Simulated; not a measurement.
Reactions of CH$_{3}$ClFOTa, SMILES `[CH3][Ta](=[O])([F])[Cl]`.

Program: an electronic-structure code. Geometries: PBE0-D4/def2-TZVP. ΔE: electronic, gas phase. CCSD(T)/CBS is the MP2 limit (def2-TZVPP, def2-QZVPP) plus CCSD(T) − MP2 in def2-TZVPP, frozen cores. This one scheme is used for every species. DFT in def2-TZVPP. Elements past krypton have def2 core potentials. For Ta outer-core shells are correlated without core-valence functions, which leaves a few kJ/mol of doubt a bond. Scalar relativity is left out up to krypton. One conformer a species, not always the lowest.

| reaction | CCSD(T)/CBS(def2) (kJ/mol) |
| --- | --- |
| `[CH3][Ta](=[O])([F])[Cl]` + HCl → `[CH3][Ta](=[O])([Cl])[Cl]` + H–F | 5 |
| `[CH3][Ta](=[O])([F])[Cl]` + `N[Si]O` → `[CH3][Ta]([NH2])(=[O])[F]` + `O[Si]Cl` | ? |
| `[CH3][Ta](=[O])([F])[Cl]` + NH₃ → `[CH3][Ta]([NH2])(=[O])[Cl]` + H–F | 64 |
| `[CH3][Ta](=[O])([F])[Cl]` + `[CH3][Zn][NH2]` → `[CH3][Ta]([NH2])(=[O])[Cl]` + `[CH3][Zn][F]` | -6 |
| `[CH3][Ta](=[O])([F])[Cl]` + NH₃ → `[CH3][Ta]([NH2])(=[O])[F]` + HCl | 62 |
| `[CH3][Ta](=[O])([F])[Cl]` + H₂O → `[O]=[Ta]([OH])([F])[Cl]` + CH₄ | ? |
| `[CH3][Ta](=[O])([F])[Cl]` + CH₄ → `[CH3][Ta]([CH3])(=[O])[F]` + HCl | 182 |
| `[CH3][Ta](=[O])([F])[Cl]` + H–F → `[CH3][Ta](=[O])([F])[F]` + HCl | -6 |

Question: Fill in the missing values. (An estimate is asked.)

Answer: the program gave: `[CH3][Ta](=[O])([F])[Cl]` + `N[Si]O` → `[CH3][Ta]([NH2])(=[O])[F]` + `O[Si]Cl`: +19.9 kJ/mol; `[CH3][Ta](=[O])([F])[Cl]` + H₂O → `[O]=[Ta]([OH])([F])[Cl]` + CH₄: -135.0 kJ/mol.

Largest T1 diagnostic: 0.020, for `[CH3][Ta](=[O])([F])[F]`.

Wall-clock times of runs on species here (2 to 11 atoms): PBE0-D4/def2-TZVPP single point (16 runs), 0.15 to 5.5 s each on 2 to 4 threads; PBE0-D4/def2-TZVP vibrational analysis (16 runs), 0.8 s to 3.3 min each on 2 to 4 threads, plus one NVIDIA H100 GPU for one of the runs. They ran on various AMD EPYC, Arm Neoverse and Intel Xeon processors (where recorded). Some hosts and some GPUs were shared, and the program was a development build.
